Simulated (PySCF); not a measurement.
The multiplicity was assumed; other spin states weren't computed. The geometry has D3d symmetry (within 0.05 Å) and had no frequency check at the DFT level, so a distortion to lower symmetry isn't ruled out.

```xyz
12

Ga     1.7524    -0.0025     0.9684
N      1.0095     1.7429     1.0343
Ga    -0.8740     1.5167     0.9718
N     -2.0142     0.0005     1.0343
Ga    -0.8765    -1.5174     0.9684
N      1.0066    -1.7469     1.0304
N      2.0142    -0.0005    -1.0343
Ga     0.8765     1.5174    -0.9684
N     -1.0067     1.7469    -1.0304
Ga    -1.7524     0.0025    -0.9684
N     -1.0095    -1.7429    -1.0343
Ga     0.8740    -1.5167    -0.9718
```

Charge 0, multiplicity 1.

### Question
Give the Mulliken and meta-Löwdin atomic charges from ωB97X-D3(BJ)/def2-SVP // B3LYP-D3(BJ)/def2-SVP (PySCF).

### Answer

```tsv
atom	Mulliken (e)	meta-Löwdin (e)
Ga1	0.64	0.68
N2	-0.64	-0.68
Ga3	0.64	0.68
N4	-0.64	-0.68
Ga5	0.64	0.68
N6	-0.64	-0.68
N7	-0.64	-0.68
Ga8	0.64	0.68
N9	-0.64	-0.68
Ga10	0.64	0.68
N11	-0.64	-0.68
Ga12	0.64	0.68
```
